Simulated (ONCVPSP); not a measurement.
# Plane-wave convergence, ONCV potential for copper (Cu)

- Element: Cu (Z = 29)
- Generator: ONCVPSP 4.0.1
- Type: optimised norm-conserving Vanderbilt (ONCV)
- Functional: PBE
- Relativity: scalar-relativistic
- Frozen core: [Ar]
- Valence charge: 11
- Reference configuration: 3d10 4s0.5 4p0.5
- Partial waves: 4s: rc 2.30 bohr, ncon 4, nbas 9, qcut 2.5 1/bohr, 1 projector; 4p: rc 3.60 bohr, ncon 4, nbas 7, qcut 2.2 1/bohr, 1 projector; 3d: rc 1.05 bohr, ncon 3, nbas 8, qcut 16.3 1/bohr, 2 projectors, debl 3 Ha; f scattering state at 0.11 Ha: rc 3.80 bohr, ncon 4, nbas 7, qcut 3.4 1/bohr, 2 projectors, debl 2 Ha
- Local potential: polynomial inside 1.05 bohr (lpopt 5, dvloc0 -1 Ha)
- Core correction: Teter function, fcfact 5.5, rcfact 1.3

For each optimised wave give the share of its norm inside rc, the residual kinetic energy above qcut (Ha) and the cutoffs (Ha) for errors of 10, 1, 0.1 and 0.01 mHa per electron.

```json
{"wave": "4s", "norm inside rc": "0.363", "residual KE": "3.3e-03", "10 mHa": "2.0", "1 mHa": "7.9", "0.1 mHa": "40.7", "0.01 mHa": "47.9"}
{"wave": "4p", "norm inside rc": "0.341", "residual KE": "8.3e-06", "10 mHa": "0.7", "1 mHa": "1.3", "0.1 mHa": "1.9", "0.01 mHa": "2.6"}
{"wave": "3d", "norm inside rc": "0.630", "residual KE": "7.6e-06", "10 mHa": "77.1", "1 mHa": "92.7", "0.1 mHa": "105.8", "0.01 mHa": "120.7"}
{"wave": "d projector 2", "norm inside rc": "0.059", "residual KE": "1.3e-07", "10 mHa": "71.2", "1 mHa": "89.8", "0.1 mHa": "104.6", "0.01 mHa": "115.8"}
{"wave": "f projector 1", "norm inside rc": "0.005", "residual KE": "6.1e-09", "10 mHa": "0.2", "1 mHa": "0.4", "0.1 mHa": "0.8", "0.01 mHa": "1.9"}
{"wave": "f projector 2", "norm inside rc": "0.271", "residual KE": "3.6e-03", "10 mHa": "4.7", "1 mHa": "8.4", "0.1 mHa": "16.4", "0.01 mHa": "19.6"}
```

The occupied waves need 93 Ha and 106 Ha for 1 and 0.1 mHa. Rows with under 1 % of the norm inside rc give no meaningful cutoff. Note: ghosts flagged at negative energy: s at -80.3 eV; GHOST(+) flagged for p at 11.2 eV, f at 426.6 eV. A true bound ghost makes a file unfit for plane-wave use. 2 of 4 tests not solved or not reliable.

The ONCVPSP run behind this needed 9.3 s of wall time on one thread (processor not recorded).
